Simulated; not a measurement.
Values are calculated unless marked as measured or tabulated.
These are the eigenvalues of the occupied orbitals of an atom or ion with whole-number occupations (eV). Level of theory: Dirac Kohn-Sham, PBEsol, spin-unpolarised, spherical densities, point nucleus (a radial shooting solver on a logarithmic mesh with Libxc functionals).

| orbital | eigenvalue |
|---|---|
| 1s1/2 | -165929.6 |
| 2s1/2 | -32866.40 |
| 2p1/2 | -31795.15 |
| 2p3/2 | -23802.84 |
| 3s1/2 | -8685.777 |
| 3p1/2 | -8207.080 |
| 3p3/2 | -6298.259 |
| 3d3/2 | -5600.457 |
| 3d5/2 | -5253.809 |
| 4s1/2 | -2424.162 |
| 4p1/2 | -2201.654 |
| 4p3/2 | -1670.007 |
| 4d3/2 | -1336.624 |
| 4d5/2 | -1246.386 |
| 4f5/2 | -807.3143 |
| 4f7/2 | -781.4187 |
| 5s1/2 | -618.3521 |
| 5p1/2 | -523.7989 |
| 5p3/2 | -378.5532 |
| 5d3/2 | -244.6988 |
| 5d5/2 | -223.6927 |
| 6s1/2 | -130.7191 |
| 6p1/2 | -100.2068 |
| 6p3/2 | -74.3556 |
| 5f5/2 | -71.4028 |
| 5f7/2 | -67.6835 |
| 6d3/2 | -41.0943 |

Which element is it, and in what charge state? The configuration may be excited. Open shells, if any, fill j = l - 1/2 first.

Answer. Z = 106, seaborgium, charge +4: Sg4+ in [Rn] 5f14 6d2. The list shows which subshells hold electrons but not how many an open one holds; the 1s level, -6097.8 hartree, gives Z - s = 110.4 by -(Z - s)^2/2, which with screening and relativity narrows Z to a few neighbours, and the depths of the outer levels then fix element, charge and occupations together.

Cost: the calculation behind this needed 0.18 s on one thread (processor not recorded).
